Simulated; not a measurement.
The numbers below are computed, except where a source is named.
Question: The mean radii <r> (bohr) of the occupied orbitals of an atom or ion are listed with their occupations. Level of theory: non-relativistic Kohn-Sham, PBE, spin-unpolarised, spherical densities, point nucleus (a radial shooting solver on a logarithmic mesh with Libxc functionals).

| orbital | occ. | <r> |
|---|---|---|
| 1s | 2 | 0.01699 |
| 2s | 2 | 0.07123 |
| 2p | 6 | 0.06009 |
| 3s | 2 | 0.1779 |
| 3p | 6 | 0.1688 |
| 3d | 10 | 0.1465 |
| 4s | 2 | 0.3822 |
| 4p | 6 | 0.3824 |
| 4d | 10 | 0.3805 |
| 4f | 14 | 0.3719 |
| 5s | 2 | 0.8019 |
| 5p | 6 | 0.8404 |
| 5d | 10 | 0.9486 |
| 6s | 2 | 1.747 |
| 6p | 5 | 1.926 |

Name the element and its charge.

Answer: Z = 89, actinium, charge +4: Ac4+ in [Hg] 6p5. The 1s radius gives Z: for a bare nucleus <r> = 1.5/Z, 0.01685 bohr for Z = 89, and screening makes it slightly larger (0.01699 here). The occupations add up to 85, and the charge is Z minus that.

Timing: the run behind this took 0.16 s of wall time on one thread (processor not recorded).
